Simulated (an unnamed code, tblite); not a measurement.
Cost and result up the ladder for AlEt2(OiPr) (C₇H₁₇AlO) (26 atoms). Total charge 0; singlet. Geometry: PBE-D4/def2-SVP.

```xyz
26

Al   -0.883    0.331   -0.482
C    -1.881    0.496    1.221
C    -1.381   -0.206    2.491
H    -2.925    0.181    0.989
H    -1.972    1.594    1.403
H    -2.035   -0.014    3.369
H    -1.331   -1.308    2.363
H    -0.360    0.126    2.774
C    -1.752    0.735   -2.206
C    -0.873    0.630   -3.463
H    -2.196    1.756   -2.122
H    -2.642    0.068   -2.293
H    -1.432    0.870   -4.394
H    -0.003    1.318   -3.414
H    -0.454   -0.391   -3.585
O     0.773   -0.118   -0.627
C     1.938   -0.479    0.075
C     1.761   -1.830    0.775
C     2.359    0.626    1.049
H     2.753   -0.592   -0.681
H     0.988   -1.761    1.568
H     2.707   -2.168    1.246
H     1.444   -2.602    0.045
H     2.469    1.591    0.515
H     1.598    0.755    1.848
H     3.328    0.389    1.536
```

The unnamed code on 2 threads of AMD EPYC 7R13 on a shared host and a share (18 GiB) of an NVIDIA H100 80GB HBM3; xTB runs through tblite on one thread. Times are rough, summed over both states, and most runs start from the orbitals of an earlier one. PBE0-D4/def2-TZVP serves as the yardstick here, not as an exact answer. The other state is a doublet.

The xTB rows come from tblite.

Raw xTB energies of ions are shifted by several eV.

| level | functions | vertical IE (eV) | difference from PBE0-D4/def2-TZVP (eV) |
| --- | --- | --- | --- |
| B97M-V/def2-TZVP | 387 | 8.42 | -0.16 |
| GFN2-xTB | 58 | 12.24 | 3.66 |
| GFN1-xTB | 75 | 13.12 | 4.54 |
| PBE-D4/def2-TZVP | 387 | 8.14 | -0.45 |
| PBE0-D4/def2-TZVP (with forces) | 387 | 8.58 | 0.00 |

Q: Estimate how long each takes.

A: PBE-D4/def2-TZVP 5.5 s; PBE0-D4/def2-TZVP (with forces) 8.8 s; B97M-V/def2-TZVP 9.6 s. On shared hardware such times vary by a factor of up to 3.
